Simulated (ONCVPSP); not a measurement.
## Pb: ONCV pseudisation with PBE, fully relativistic reference atom.

Input for ONCVPSP 4.0.1:

```
# ATOM AND REFERENCE CONFIGURATION
# atsym  z   nc   nv     iexc    psfile
  Pb 82.00   13    2        4      upf
#
#   n    l    f
    1    0    2.00
    2    0    2.00
    2    1    6.00
    3    0    2.00
    3    1    6.00
    3    2   10.00
    4    0    2.00
    4    1    6.00
    4    2   10.00
    4    3   14.00
    5    0    2.00
    5    1    6.00
    5    2   10.00
    6    0    1.75
    6    1    2.25
#
# PSEUDOPOTENTIAL AND OPTIMIZATION
# lmax
    1
#
#   l,   rc,      ep,       ncon, nbas, qcut
    0    2.05    0.00    4    8    2.90
    1    2.10    0.00    4    9    3.10
#
# LOCAL POTENTIAL
# lloc, lpopt,  rc(5),   dvloc0
    4    5    1.60   -1.00
#
# VANDERBILT-KLEINMAN-BYLANDER PROJECTORs
# l, nproj, debl
    0    2    1.20
    1    2    1.40
#
# MODEL CORE CHARGE
# icmod, fcfact, rcfact
    1    0.20    0.00
#
# LOG DERIVATIVE ANALYSIS
# epsh1, epsh2, depsh
   -2.00    5.00    0.02
#
# OUTPUT GRID
# rlmax, drl
    6.00    0.01
#
# TEST CONFIGURATIONS
# ncnf
    4
# nvcnf
#   n    l    f
    2
    6    0    2.00
    6    1    2.00
#
    2
    6    0    2.00
    6    1    1.00
#
    2
    6    0    2.00
    6    1    0.00
#
    2
    6    0    0.00
    6    1    4.00
#
```

Command:

```bash
oncvpspr.x < Pb.dat > Pb.out
```

Output (shortened: citation, most of the input echo, consistency checks and plot data are left out):

```
ONCVPSP  (Optimized Norm-Conservinng Vanderbilt PSeudopotential)
relativistic version 4.0.1

#   n    l    f        energy (Ha)
    1    0    2.00    -3.2332758D+03
    2    0    2.00    -5.7779730D+02
    2    1    6.00    -4.7431322D+02    -5.5479268D+02
    3    0    2.00    -1.3869226D+02
    3    1    6.00    -1.1037271D+02    -1.2832959D+02
    3    2   10.00    -8.9556618D+01    -9.3376760D+01
    4    0    2.00    -3.1409849D+01
    4    1    6.00    -2.2532066D+01    -2.6927425D+01
    4    2   10.00    -1.4421497D+01    -1.5241604D+01
    4    3   14.00    -4.8003849D+00    -4.9852551D+00
    5    0    2.00    -5.2968650D+00
    5    1    6.00    -2.9481089D+00    -3.7691521D+00
    5    2   10.00    -7.5285861D-01    -8.4795753D-01
    6    0    1.75    -4.5089381D-01
    6    1    2.25    -1.2098284D-01    -1.7617718D-01

Reference configufation results
  iterations    22
  all-electron total energy (Ha)   -2.09284868D+04

Begin loop to  construct optimized pseudo wave functions
and semi-local pseudopoentials for all angular momenta

   Wellstate for l =  0  n =  7 kap= -1
     eigenvalue =   0.7491
     asymptotic potential =   1.2491
     half-point radius =  3.7115

Calculating optimized projector #   1

 for l=   0

    Fraction of norm inside rc  0.419370
    Optimizing pswf for qcut=   2.91 a_B^-1,  ecut=   4.23 Ha
    Residual kinetic energy error=  9.19D-03 Ha

    Energy error per electron        Cutoff
         Ha          eV             Ha
         0.01000     0.27211        4.14
         0.00100     0.02721       20.51
         0.00010     0.00272       39.07
         0.00001     0.00027       45.00

Calculating optimized projector #   2

 for l=   0

    Fraction of norm inside rc  0.196262
    Optimizing pswf for qcut=   2.91 a_B^-1,  ecut=   4.23 Ha
    Residual kinetic energy error=  2.29D-02 Ha

    Energy error per electron        Cutoff
         Ha          eV             Ha
         0.01000     0.27211        5.12
         0.00100     0.02721       18.09
         0.00010     0.00272       50.28
         0.00001     0.00027       59.58

   Wellstate for l =  1  n =  7 kap= -2
     eigenvalue =   1.2790
     asymptotic potential =   1.7790
     half-point radius =  3.6838

Calculating optimized projector #   1

 for l=   1

    Fraction of norm inside rc  0.129865
    Optimizing pswf for qcut=   3.10 a_B^-1,  ecut=   4.80 Ha
    Residual kinetic energy error=  5.82D-04 Ha

    Energy error per electron        Cutoff
         Ha          eV             Ha
         0.01000     0.27211        1.11
         0.00100     0.02721        4.29
         0.00010     0.00272       16.55
         0.00001     0.00027       58.68

Calculating optimized projector #   2

 for l=   1

    Fraction of norm inside rc  0.225062
    Optimizing pswf for qcut=   3.10 a_B^-1,  ecut=   4.80 Ha
    Residual kinetic energy error=  3.41D-02 Ha

    Energy error per electron        Cutoff
         Ha          eV             Ha
         0.01000     0.27211       18.81
         0.00100     0.02721       72.89
         0.00010     0.00272       83.06
         0.00001     0.00027      117.09

   Wellstate for l =  1  n =  7 kap=  1
     eigenvalue =   1.2238

Calculating optimized projector #   1

 for l=   1

    Fraction of norm inside rc  0.225416
    Optimizing pswf for qcut=   3.10 a_B^-1,  ecut=   4.80 Ha
    Residual kinetic energy error=  2.53D-03 Ha

    Energy error per electron        Cutoff
         Ha          eV             Ha
         0.01000     0.27211        1.82
         0.00100     0.02721        7.10
         0.00010     0.00272       42.69
         0.00001     0.00027       60.05

Calculating optimized projector #   2

 for l=   1

    Fraction of norm inside rc  0.245623
    Optimizing pswf for qcut=   3.10 a_B^-1,  ecut=   4.80 Ha
    Residual kinetic energy error=  2.38D-02 Ha

    Energy error per electron        Cutoff
         Ha          eV             Ha
         0.01000     0.27211        5.87
         0.00100     0.02721       46.55
         0.00010     0.00272       78.03
         0.00001     0.00027       98.22

Construct Vanderbilt / Kleinmman-Bylander projectors

B matrix Hermiticity error, ll=  0  kap= -1
   1   2    1.1408D-04

  Orthonormal projector coefficients  8.1997E+00  1.4645E+00

B matrix Hermiticity error, ll=  1  kap= -2
   1   2    8.3921D-05

  Orthonormal projector coefficients  1.2893E+01  2.2724E+00

B matrix Hermiticity error, ll=  1  kap=  1
   1   2    1.0390D-04

  Orthonormal projector coefficients  6.5354E+00  1.2343E+00

 Orthonormal scalar projector coefficients, l =  1
  1.0275E+01  2.1257E+00  2.7410E-01  2.4864E-02

 Orthonormal spin-orbit projector coefficients, l =  1
  6.0100E+00 -1.1648E+00  3.3729E-01 -2.5219E-01

Model core correction analysis
  based on d2Exc/dn_idn_j

d2excae - all-electron derivatives

   -1.908662D-02   -1.032770D-02
   -1.125198D-02   -7.417991D-03

d2excps - pseudofunction derivatives with no core correction

   -3.928409D-02   -1.766347D-02
   -1.927767D-02   -1.095844D-02

rms 2nd derivative error    1.160493E-02

Polynomial model core charge

d2excps - pseudofunction derivatives with core correction

   -2.340036D-02   -1.209517D-02
   -1.311688D-02   -8.473695D-03

rms 2nd derivative error    2.565380E-03

Pseudoatom total energy   -3.473785

Diagnostic tests using Vanderbilt-Kleinman-Bylander pseudopotentials
  relativistic with J = L +/- 1/2 projectors

   l  kap   rcore       rmatch      e in        delta e    norm test   slope test

   0  -1   2.0590132   2.1215293  -0.4508938  -0.0000019   1.0000638   1.0000869
   0  -1   2.0590132   2.1215293   0.7491062   0.0000014   1.0001983   1.0001983

   1  -2   2.1088760   2.1729061  -0.1209828   0.0000002   1.0000158   1.0000092
   1   1   2.1088760   2.1729061  -0.1761772   0.0000033   1.0000293   1.0000305
   1  -2   2.1088760   2.1729061   1.2790172   0.0000106   0.9996779   0.9996779
   1   1   2.1088760   2.1729061   1.1772472   0.0000033   1.0003030   1.0003030

Diagnostic tests using Vanderbilt-Kleinman-Bylander pseudopotentials
  relativistic with scalar and spin-orbit non-local projectors

   l  kap   rcore       rmatch      e in        delta e    norm test   slope test

   0  -1   2.0590132   2.1215293  -0.4508938  -0.0000019   1.0000638   1.0000869
   0  -1   2.0590132   2.1215293   0.7491062   0.0000014   1.0001983   1.0001983

   1  -2   2.1088760   2.1729061  -0.1209828   0.0000002   1.0000158   1.0000092
   1   1   2.1088760   2.1729061  -0.1761772   0.0000033   1.0000293   1.0000305
   1  -2   2.1088760   2.1729061   1.2790172   0.0000106   0.9996779   0.9996779
   1   1   2.1088760   2.1729061   1.1772472   0.0000033   1.0003030   1.0003030

Ghost test for J = L + 1/2

 Testing for bound ghosts
   n   l    E NL Schr. Eq   E Basis Diag.   E Cutoff

       0                       -1.460028     61.54  WARNING - GHOST(-)
   1   0       -0.450896       -0.449435     61.54

   2   1       -0.120983       -0.100740     88.35

 Testing for highly-localized positive-energy ghosts
       l    <radius>/rc     E Basis Diag.   E Cutoff

       1        0.356363        1.138044     88.35  WARNING - GHOST(+)

Ghost test for J = L - 1/2

 Testing for bound ghosts
   n   l    E NL Schr. Eq   E Basis Diag.   E Cutoff

       0                       -1.460028     61.54  WARNING - GHOST(-)
   1   0       -0.450896       -0.449435     61.54

   2   1       -0.176174       -0.166162     88.35

 Testing for highly-localized positive-energy ghosts
       l    <radius>/rc     E Basis Diag.   E Cutoff

       1        0.355483        1.929332     88.35  WARNING - GHOST(+)

Test configuration 0

   n   l kap    f        eae           eps        diff
   1   0  -1  2.0000-3233.27583447
   2   0  -1  2.0000 -577.79730248
   2   1  -2  4.0000 -474.31321573
   2   1   1  2.0000 -554.79268106
   3   0  -1  2.0000 -138.69226247
   3   1  -2  4.0000 -110.37271048
   3   1   1  2.0000 -128.32959214
   3   2  -3  6.0000  -89.55661790
   3   2   2  4.0000  -93.37676034
   4   0  -1  2.0000  -31.40984882
   4   1  -2  4.0000  -22.53206620
   4   1   1  2.0000  -26.92742549
   4   2  -3  6.0000  -14.42149735
   4   2   2  4.0000  -15.24160353
   4   3  -4  8.0000   -4.80038494
   4   3   3  6.0000   -4.98525511
   5   0  -1  2.0000   -5.29686498
   5   1  -2  4.0000   -2.94810886
   5   1   1  2.0000   -3.76915213
   5   2  -3  6.0000   -0.75285861
   5   2   2  4.0000   -0.84795753
   6   0  -1  1.7500   -0.45089381   -0.45089570   -1.89E-06
   6   1  -2  1.5000   -0.12098284   -0.12098266    1.82E-07
   6   1   1  0.7500   -0.17617718   -0.17617390    3.29E-06

    Total energies and differences
      AE_ref= -2.09284868E+04  AE_tst= -2.09284868E+04  dif=  0.00E+00
      PS_ref= -3.47378533E+00  PS_tst= -3.47378533E+00  dif=  1.33E-15
      PSP excitation error= -1.33E-15

Test configuration 1

   n   l kap    f        eae           eps        diff
   1   0  -1  2.0000-3233.25864705
   2   0  -1  2.0000 -577.78055701
   2   1  -2  4.0000 -474.29649308
   2   1   1  2.0000 -554.77593486
   3   0  -1  2.0000 -138.67541987
   3   1  -2  4.0000 -110.35586917
   3   1   1  2.0000 -128.31275636
   3   2  -3  6.0000  -89.53980432
   3   2   2  4.0000  -93.35995151
   4   0  -1  2.0000  -31.39295619
   4   1  -2  4.0000  -22.51518723
   4   1   1  2.0000  -26.91053785
   4   2  -3  6.0000  -14.40463661
   4   2   2  4.0000  -15.22473930
   4   3  -4  8.0000   -4.78352651
   4   3   3  6.0000   -4.96839570
   5   0  -1  2.0000   -5.28000292
   5   1  -2  4.0000   -2.93132325
   5   1   1  2.0000   -3.75230603
   5   2  -3  6.0000   -0.73721671
   5   2   2  4.0000   -0.83210943
   6   0  -1  2.0000   -0.44049721   -0.43978317    7.14E-04
   6   1  -2  1.3333   -0.11459955   -0.11444288    1.57E-04
   6   1   1  0.6667   -0.16833989   -0.16799578    3.44E-04

    Total energies and differences
      AE_ref= -2.09284868E+04  AE_tst= -2.09285642E+04  dif= -7.74E-02
      PS_ref= -3.47378533E+00  PS_tst= -3.55116407E+00  dif= -7.74E-02
      PSP excitation error= -6.10E-05

Test configuration 2

   n   l kap    f        eae           eps        diff
   1   0  -1  2.0000-3233.54472680
   2   0  -1  2.0000 -578.06557022
   2   1  -2  4.0000 -474.58155350
   2   1   1  2.0000 -555.06112378
   3   0  -1  2.0000 -138.96020686
   3   1  -2  4.0000 -110.64065949
   3   1   1  2.0000 -128.59756568
   3   2  -3  6.0000  -89.82455071
   3   2   2  4.0000  -93.64470225
   4   0  -1  2.0000  -31.67765861
   4   1  -2  4.0000  -22.79987406
   4   1   1  2.0000  -27.19524133
   4   2  -3  6.0000  -14.68929212
   4   2   2  4.0000  -15.50940254
   4   3  -4  8.0000   -5.06814988
   4   3   3  6.0000   -5.25302279
   5   0  -1  2.0000   -5.56442480
   5   1  -2  4.0000   -3.21593631
   5   1   1  2.0000   -4.03681268
   5   2  -3  6.0000   -1.02043892
   5   2   2  4.0000   -1.11571372
   6   0  -1  2.0000   -0.70535193   -0.70740696   -2.06E-03
   6   1  -2  0.6667   -0.34451529   -0.34555296   -1.04E-03
   6   1   1  0.3333   -0.41253901   -0.41390047   -1.36E-03

    Total energies and differences
      AE_ref= -2.09284868E+04  AE_tst= -2.09283180E+04  dif=  1.69E-01
      PS_ref= -3.47378533E+00  PS_tst= -3.30473652E+00  dif=  1.69E-01
      PSP excitation error= -3.24E-04

Test configuration 3

   n   l kap    f        eae           eps        diff
   1   0  -1  2.0000-3233.88352315
   2   0  -1  2.0000 -578.40222578
   2   1  -2  4.0000 -474.91829729
   2   1   1  2.0000 -555.39812362
   3   0  -1  2.0000 -139.29634715
   3   1  -2  4.0000 -110.97680243
   3   1   1  2.0000 -128.93375457
   3   2  -3  6.0000  -90.16062050
   3   2   2  4.0000  -93.98078345
   4   0  -1  2.0000  -32.01354517
   4   1  -2  4.0000  -23.13571015
   4   1   1  2.0000  -27.53112843
   4   2  -3  6.0000  -15.02505558
   4   2   2  4.0000  -15.84518757
   4   3  -4  8.0000   -5.40382776
   4   3   3  6.0000   -5.58871205
   5   0  -1  2.0000   -5.89935228
   5   1  -2  4.0000   -3.55087706
   5   1   1  2.0000   -4.37177459
   5   2  -3  6.0000   -1.35205134
   5   2   2  4.0000   -1.44807238
   6   0  -1  2.0000   -1.00812234   -1.01642241   -8.30E-03
   6   1  -2  0.0000   -0.60983840   -0.60983840    0.00E+00
   6   1   1  0.0000   -0.69282913   -0.69282913    0.00E+00

    Total energies and differences
      AE_ref= -2.09284868E+04  AE_tst= -2.09278181E+04  dif=  6.69E-01
      PS_ref= -3.47378533E+00  PS_tst= -2.80186181E+00  dif=  6.72E-01
      PSP excitation error= -3.21E-03

Test configuration 4

   n   l kap    f        eae           eps        diff
   1   0  -1  2.0000-3233.38835196
   2   0  -1  2.0000 -577.90673017
   2   1  -2  4.0000 -474.42246194
   2   1   1  2.0000 -554.90207808
   3   0  -1  2.0000 -138.80242641
   3   1  -2  4.0000 -110.48286237
   3   1   1  2.0000 -128.43970253
   3   2  -3  6.0000  -89.66657762
   3   2   2  4.0000  -93.48668509
   4   0  -1  2.0000  -31.52037365
   4   1  -2  4.0000  -22.64248727
   4   1   1  2.0000  -27.03791250
   4   2  -3  6.0000  -14.53178611
   4   2   2  4.0000  -15.35191845
   4   3  -4  8.0000   -4.91065290
   4   3   3  6.0000   -5.09553108
   5   0  -1  2.0000   -5.40703765
   5   1  -2  4.0000   -3.05753141
   5   1   1  2.0000   -3.87913202
   5   2  -3  6.0000   -0.85402757
   5   2   2  4.0000   -0.95056602
   6   0  -1  0.0000   -0.51629987   -0.51629987    0.00E+00
   6   1  -2  2.6667   -0.16146625   -0.16251823   -1.05E-03
   6   1   1  1.3333   -0.22572666   -0.22797924   -2.25E-03

    Total energies and differences
      AE_ref= -2.09284868E+04  AE_tst= -2.09279218E+04  dif=  5.65E-01
      PS_ref= -3.47378533E+00  PS_tst= -2.90612660E+00  dif=  5.68E-01
      PSP excitation error= -2.73E-03
```

Note: ghosts flagged at negative energy: s at -39.7 eV; GHOST(+) flagged for p3/2 at 31.0 eV, p1/2 at 52.5 eV. A true bound ghost makes a file unfit for plane-wave use.

The run took about 4.9 s on one core of a shared server CPU.
